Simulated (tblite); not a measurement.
Compound: C6H7NP (charge -1).
Atom-mapped SMILES: `[CH3:1][P-:2][c:3]1[cH:4][cH:5][cH:6][cH:7][n:8]1` (hydrogens: H9, H10, H11 on C1; H12 on C4; H13 on C5; H14 on C6; H15 on C7)

Computed geometry: GFN2-xTB, gas phase.

Q: Give the optimised bond lengths and angles.

A: 
| bond | length (Å) |
| --- | --- |
| C1–P2 | 1.863 |
| P2–C3 | 1.746 |
| C3–C4 | 1.422 |
| C4–C5 | 1.364 |
| C5–C6 | 1.404 |
| C6–C7 | 1.383 |
| C7–N8 | 1.316 |
| C3–N8 | 1.355 |
| C1–H9, C1–H10, C1–H11 | 1.089 |
| C4–H12 | 1.083 |
| C5–H13 | 1.087 |
| C6–H14 | 1.083 |
| C7–H15 | 1.091 |

Bonds in one row agree within 0.01 Å and their mean is given. A selection of angles:
| angle | degrees |
| --- | --- |
| C1–P2–C3 | 98.6 |
| P2–C3–C4 | 119.1 |
| P2–C3–N8 | 120.6 |
| C4–C3–N8 | 120.2 |
| C3–C4–C5 | 120.2 |
| C4–C5–C6 | 119.0 |
| C5–C6–C7 | 117.0 |
| C6–C7–N8 | 125.5 |
| C3–N8–C7 | 118.1 |

Torsions: C1–P2–C3–C4 180° (antiperiplanar).

The 6-membered ring C3–C4–C5–C6–C7–N8 has internal angles of 117.0° to 125.5° (sum 720°, against 720° for a flat polygon); it is planar, 0.00 Å rms from its mean plane, widest ring torsion 0°. C7 (aromatic CH next to a ring nitrogen) is planar (angles 125.5°, 119.8° and 114.7°, sum 360.0°, 0.00 Å off the plane of its three neighbours). The C–N distances run from 1.316 Å (C7–N8, aromatic) to 1.355 Å (C3–N8, aromatic), a spread of 0.039 Å. The 2 C–P bonds span 1.746 Å (P2–C3, drawn single) to 1.863 Å (C1–P2, drawn single), a spread of 0.117 Å. Of the pairs four or more bonds apart, N8···H10 is among the closest relative to their van der Waals radii: 2.68 Å, 97 % of the sum of Bondi's values. C4 (aromatic CH carbon) is planar (angles 121.9°, 120.2° and 117.9°, sum 360.0°, 0.00 Å off the plane of its three neighbours). C5 (aromatic CH carbon) is planar (angles 120.9°, 120.1° and 119.0°, sum 360.0°, 0.00 Å off the plane of its three neighbours).

Point group: Cs (tolerance 0.08 Å). Its GFN2-xTB frequencies are all real (lowest 98 cm⁻¹).

Hardware: one thread of an x86-64 server, shared host. This is the geometry optimisation.

One conformer stands for the species.
